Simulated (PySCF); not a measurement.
Dipole moment (D) of eight silicon and germanium compounds: PBE beside PBE0, computed with PySCF for isolated molecules in the bases named; differences from unrounded values. The eight are the first of their class met in an unordered collection, after screening for sound electronic states; none was chosen by its value, except that the dipole had to exceed 0.05 D. Each molecule has one DFT geometry for both levels.

```tsv
molecule	basis	PBE0
C2H9FSi3, SMILES F[Si@H]1C[SiH2]C[SiH2]1	def2-TZVP	2.22
C₂H₁₁NSi₃, SMILES [SiH2]1[SiH2][Si@H](N1)CC	def2-TZVP	1.38
C3H11NOSi, SMILES CC(C)O[SiH2]N	def2-TZVP	1.98
CH5FN2Si2, SMILES [SiH2]1N=C[Si@H](N1)F	def2-TZVP	2.02
Si(H)2(Me)(vinyl) (C3H8Si), SMILES C=C[SiH2]C	def2-TZVP	0.74
Si(Cl)3(SeH) (Cl3HSeSi), SMILES Cl[Si](Cl)(Cl)[SeH]	def2-TZVP	1.12
C₂H₈ClNSi, SMILES C[C@H](N)[SiH2]Cl	def2-TZVP	2.18
Si(Cl)2(Br)(NH2) (BrCl₂H₂NSi), SMILES N[Si](Cl)(Cl)Br	def2-TZVP	2.46
```

**Question.** Estimate the PBE values and say how PBE differs from PBE0 over the set. (The exact figures need the calculation; the answer reports its results.)

**Answer.** 
| molecule | PBE | difference |
|---|---|---|
| C2H9FSi3, SMILES F[Si@H]1C[SiH2]C[SiH2]1 | 2.12 | -0.10 |
| C₂H₁₁NSi₃, SMILES [SiH2]1[SiH2][Si@H](N1)CC | 1.44 | 0.06 |
| C3H11NOSi, SMILES CC(C)O[SiH2]N | 1.95 | -0.03 |
| CH5FN2Si2, SMILES [SiH2]1N=C[Si@H](N1)F | 1.93 | -0.09 |
| Si(H)2(Me)(vinyl) (C3H8Si), SMILES C=C[SiH2]C | 0.76 | 0.02 |
| Si(Cl)3(SeH) (Cl3HSeSi), SMILES Cl[Si](Cl)(Cl)[SeH] | 1.07 | -0.06 |
| C₂H₈ClNSi, SMILES C[C@H](N)[SiH2]Cl | 2.11 | -0.06 |
| Si(Cl)2(Br)(NH2) (BrCl₂H₂NSi), SMILES N[Si](Cl)(Cl)Br | 2.43 | -0.04 |
PBE lies below PBE0 in 6 and above it in 2 of the eight; the mean signed difference is -0.04 and the largest -0.10 D.
